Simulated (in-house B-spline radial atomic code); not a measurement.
Ra²⁺. Computed with a B-spline radial atomic code. Model: non-relativistic spherical atom: semilocal Troullier-Martins pseudo-atom, one channel per l, against all electrons, high spin, G0W0 and RPA with empty states to l = 8, local potential for every l without a channel, a model core (radius 0 = none) keeps its share of the functional.

The core holds an angular momentum without a channel of its own, so the local potential lets valence electrons into it.

Without relativity these are model numbers for so heavy an element.

What the tables leave out is listed at the end.

The pseudopotential gives back the lowest level of each angular momentum of its own functional in the configuration it was made in; a second state of the same l is only approximately right. Exact exchange, RPA and GW see the smooth pseudo-orbitals and miss the exchange with the core, for which the functional's share stands in. The column with an uncorrelated core keeps all orbitals and exact exchange, and so separates missing core correlation from pseudisation. Only the three outermost levels and the lowest empty one were computed. RPA here is direct RPA, with no exchange kernel, and its energies carry an (l + 1/2)⁻⁴ tail. A hybrid on a potential with a model core restores only its own semilocal share of the core's exchange.

Command:
```bash
python run_psgw.py task.json out
```
Settings (lengths in bohr, energies in hartree):
```
Z                      88
electrons              86
configuration          [Xe] 4f14 5d10 6s2 6p6
generated_in           [Rn] 7s2
functional             pbe,pbe
core_shells            13
radius_factor          1.15
core_correction        True
```

Run time, properties included: 36 s on 1 thread of Arm Neoverse N1, on a shared host.

Given: made with PBE; model core radius 1.413 bohr; local radius 2.143 bohr; mean-field start PBE.

Valence shells of the generating configuration: 6s, 6p, 7s.

Channel: s 1.979, p 2.195, d 3.071 (radii in bohr).

Computed: largest level miss in the spin-unpolarised generating configuration 0.034 eV; valence RPA correlation energy all-electron orbitals -0.34405 hartree; valence RPA correlation energy pseudo -0.37896 hartree; pseudo-atom RPA polarisability 13.199 bohr³.

| level | occupied | mean-field all-electron (eV) | mean-field pseudo minus all (eV) | G0W0 all-electron (eV) | G0W0 uncorrelated core minus all (eV) | G0W0 pseudo minus all (eV) | exchange self-energy all-electron (eV) | exchange self-energy pseudo (eV) |
| --- | --- | --- | --- | --- | --- | --- | --- | --- |
| 6p | 1 | -28.3 | -0.079 | -33.346 | 0.43 | 0.116 | -21.658 | -17.137 |
| 6d (empty) | 0 | -12.738 | -0.054 | -9.7695 | 0.146 | -0.122 | -5.6583 | -3.8906 |

(1) What is the all-electron RPA polarisability, core included?

Given: mean-field start PBE0.

Computed: valence RPA correlation energy pseudo -0.35129 hartree; all-electron RPA polarisability, core included 12.108 bohr³; pseudo-atom RPA polarisability 12.351 bohr³.

| level | occupied | mean-field all-electron (eV) | mean-field pseudo minus all (eV) | G0W0 all-electron (eV) | G0W0 uncorrelated core minus all (eV) | G0W0 pseudo minus all (eV) | exchange self-energy all-electron (eV) | exchange self-energy pseudo (eV) |
| --- | --- | --- | --- | --- | --- | --- | --- | --- |
| 6p | 1 | -29.769 | 0.062 | -33.501 | 0.422 | 0.238 | -21.612 | -17.048 |
| 6d (empty) | 0 | -11.79 | -0.164 | -9.6739 | 0.139 | -0.217 | -5.3714 | -3.7886 |

(2) What is the valence RPA correlation energy all-electron orbitals?

## Answers

(1) 13.183 bohr³.

(2) -0.31716 hartree.

Among the listed levels the largest G0W0 shift of the pseudo-atom is +0.24 eV, for 6p on the PBE0 start, while leaving the core uncorrelated moves that level by +0.42 eV. The rest, -0.18 eV, comes from pseudisation and the lost core exchange. Not in the tables (levels of low weight, unsolved or above zero; the highest and the empty levels are kept at any weight): on PBE the G0W0 levels 6s (pseudo minus all +0.46 eV, weights 0.56 and 0.54); on PBE0 the G0W0 levels 6s (pseudo minus all +0.82 eV, weights 0.70 and 0.72); no Hartree-Fock pseudo-atom is run with a model core.
